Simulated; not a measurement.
Consider the formal exchange of groups at the Se–C bond: `O/C=C(/Cl)[SeH]` + `BBCl` → `ClBB[SeH]` + `O/C=C\Cl`.

Computed with an electronic-structure code on PBE0-D4/def2-TZVP structures; ΔE is electronic, products minus reactants. CCSD(T)/CBS is the MP2 limit (def2-TZVPP, def2-QZVPP) plus CCSD(T) − MP2 in def2-TZVPP, frozen cores. Double bonds are as drawn, so ΔE can hold a change between cis and trans. Functionals use def2-TZVPP. For Se outer-core shells are correlated without core-valence functions, which leaves a few kJ/mol of doubt a bond. Scalar relativity is left out up to krypton. Each species was taken in one conformer, which may not be the lowest.

`O/C=C(/Cl)[SeH]`:

Cartesian coordinates in Å:
```
O -0.223 -0.060 1.714
C 0.326 -0.536 0.574
C 0.186 0.100 -0.587
Cl 0.940 -0.547 -1.995
Se -0.723 1.758 -0.723
H -0.115 -0.706 2.416
H 0.911 -1.448 0.634
H -1.303 1.439 -2.034
```

`BBCl`:

Z-matrix (Å, degrees):
```
B
B 1 1.654
H 1 1.198 2 121.6
H 1 1.198 2 121.7 3 179.5
Cl 2 1.753 1 117.9 3 -89.7
H 2 1.196 1 126.1 3 90.3
```

`ClBB[SeH]`:

```xyz
7

Cl   -2.492   -0.696   -0.291
B    -0.844   -0.535   -0.855
B     0.362   -0.145    0.225
Se    0.778    1.676    0.600
H    -0.672   -0.750   -2.019
H     1.001   -0.986    0.782
H     1.866    1.437    1.559
```

`O/C=C\Cl`:

Z-matrix (Å, degrees):
```
C
C 1 1.329
O 1 1.339 2 126.4
H 1 1.083 2 120.5 3 180.0
Cl 2 1.727 1 120.6 3 -0.0
H 2 1.078 1 123.5 3 -180.0
H 3 0.968 1 108.3 2 -0.0
```

```csv
level,ΔE (kJ/mol)
r2SCANh-D4,-166.8
CCSD/def2-TZVPP,-161.2
HF/def2-QZVPP,-156.4
SCS-MP2/def2-QZVPP,-155.1
```

(1) What does CCSD(T)/CBS give? (Estimate.)

(2) What do rigid-rotor, harmonic-oscillator terms from PBE0-D4/def2-TZVP frequencies (298.15 K, 1 bar) make of the CCSD(T)/CBS value? (Estimate.)

Largest T1 diagnostic among the species: 0.014.

## Answers

(1) Computed: -162.9 kJ/mol. The listed levels differ from it by -3.9, 1.7, 6.5, 7.8 kJ/mol.

(2) Computed: ΔZPE = +11.9 kJ/mol, ΔH = -153.9 kJ/mol, ΔS = -10 J/(mol·K), ΔG = -150.9 kJ/mol.

Leaving LDA and LC-ωPBE aside and taking each functional with its dispersion term where it has one, the values, not all of them listed here, spread over 12.1 kJ/mol, from r2SCAN0-D4 to BLYP-D4. LDA lies −5.3 kJ/mol from PBE without D4. The D4 term adds +3.4 kJ/mol with B3LYP and +1.7 kJ/mol with PBE0; it sums over pairs of atoms, weighted by their polarisabilities, and B3LYP, whose exchange is more repulsive, gets the larger term. At CCSD(T), def2-SVP lies −6.2 kJ/mol from the extrapolated value and def2-TZVPP +0.6 kJ/mol.

B3LYP here is the variant with VWN-RPA as its local correlation; programs differ in this.

CCSD(T)/CBS has its own doubt, a few kJ/mol and more with outer-core shells, so smaller differences from it don't rank the levels.

Wall-clock times of runs on species here (6 to 8 atoms): BLYP-D4/def2-TZVPP single point (4 runs), 1.2 to 3.4 s each; PBE0-D4/def2-TZVPP single point (4 runs), 1.4 to 6 s each; r2SCAN0-D4/def2-TZVPP single point (4 runs), 2.7 to 9 s each; r2SCANh-D4/def2-TZVPP single point (4 runs), 2.6 to 9 s each; PBE0-D4/def2-TZVP relaxation (4 runs), 14 to 65 s each; PBE0-D4/def2-TZVP vibrational analysis (4 runs), 34 s to 2.3 min each. They ran on 2 to 4 threads of Arm Neoverse V1 or Arm Neoverse V2. The hosts were shared, so the times are rough. The program was a development build.
